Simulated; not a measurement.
A set of 12 reactions (hydrogenolysis), with CCSD(T)/CBS values in kJ/mol:

```tsv
reaction	ΔE
`C=C[SiH](Cl)/C=C\[SiH](Cl)Cl` + H₂ → `C=C[SiH](Cl)C=C` + `Cl[SiH2]Cl`	-16.9
`CCCC(C)(C)C` + H₂ → `CCCC(C)C` + CH₄	-58.5
`C=CC(C)(F)S` + H₂ → `CC(F)S` + `C=C`	-35.4
`FC[SiH]1[SiH2][Se]1` + H₂ → `[SiH2]1[SiH2][Se]1` + `CF`	-37.7
`C=C(CC)C(=O)O` + H₂ → `C=C(C)C(=O)O` + CH₄	-65.3
`C=N[Si](N)(N)F` + H₂ → `N[SiH](N)F` + `C=N`	33.1
`C[CH](Cl)[SnH3]` + H₂ → `C[CH2][SnH3]` + HCl	-78.5
`FC(F)O[SiH3]` + H₂ → `FCF` + `O[SiH3]`	-39.6
`[Li][F]` + H₂ → `[LiH]` + H–F	198.2
`CC1(F)[SiH2][SiH2]1` + H₂ → `CC1[SiH2][SiH2]1` + H–F	-132.6
`C[SiH](F)[SiH2]Cl` + H₂ → `F[SiH2][SiH2]Cl` + CH₄	-15.4
`O[SiH](S)S` + H₂ → `O[SiH2]S` + H₂S	45.0
```

Calculated with an electronic-structure code (gas phase, PBE0-D4/def2-TZVP geometries, no zero-point term in ΔE). CBS: MP2 limit from def2 TZ/QZ plus the TZ coupled-cluster correction, frozen cores. This one scheme is used for every species. DFT in def2-TZVPP. B3LYP here is the variant with VWN-RPA as its local correlation; programs differ in this. Elements past krypton have def2 core potentials. For Li, Se, Sn outer-core shells are correlated without core-valence functions, which leaves a few kJ/mol of doubt a bond. Scalar relativity is left out up to krypton. Each species was taken in one conformer, which may not be the lowest.

Q: Give the mean, mean absolute and largest difference (level minus CCSD(T)/CBS, kJ/mol) for: PBE-D4, r2SCAN-D4, PBE0-D4, B3LYP-D4, ωB97X-V, ωB97M-V, B2PLYP, PBE, PBE0, HF/def2-TZVPP, HF/def2-QZVPP, MP2/def2-QZVPP, HF/CBS(def2), MP2/CBS(def2). (An estimate is asked.)

A: The calculation gave: 
```csv
level,mean,mean absolute,largest
PBE-D4,4.5,5.5,19.8
r2SCAN-D4,4.1,5.5,17.6
PBE0-D4,-0.3,3.2,7.1
B3LYP-D4,1.1,4.5,16.6
ωB97X-V,-0.1,3.9,14.5
ωB97M-V,0.6,3.4,11.8
B2PLYP,-5.2,7.2,-13.9
PBE,-2.6,6.2,18.3
PBE0,-6.5,7.5,-15.0
HF/def2-TZVPP,-23.2,23.2,-46.6
HF/def2-QZVPP,-23.3,23.3,-47.6
MP2/def2-QZVPP,4.1,5.7,-9.2
HF/CBS(def2),-23.3,23.3,-47.8
MP2/CBS(def2),5.1,6.8,11.8
```

The largest T1 diagnostic in the set is 0.014, for `C=C(C)C(=O)O` (customary mark 0.02).

CCSD(T)/CBS is a level of theory with its own doubt, and the functionals carry their triple-zeta basis error, so these figures describe this set and don't rank the functionals.

Wall times of runs on species here (2 to 23 atoms): PBE-D4/def2-TZVPP single point (34 runs), 0.1 to 17 s each on 2 to 4 threads, plus one NVIDIA H100 GPU for 6 of the runs; B97M-V/def2-TZVPP single point (25 runs), 0.15 to 24 s each on 2 to 4 threads, plus one NVIDIA H100 GPU for 3 of the runs; wB97M-V/def2-TZVPP single point (34 runs), 0.15 to 20 s each on 2 to 4 threads, plus one NVIDIA H100 GPU for 6 of the runs; PBE0-D4/def2-TZVP vibrational analysis (24 runs), 0.15 s to 4.5 min each on 2 to 4 threads, plus one NVIDIA H100 GPU for 2 of the runs. They ran on various AMD EPYC, Arm Neoverse and Intel Xeon processors (where recorded). Some hosts and some GPUs were shared, so the times are rough. The program was a development build.
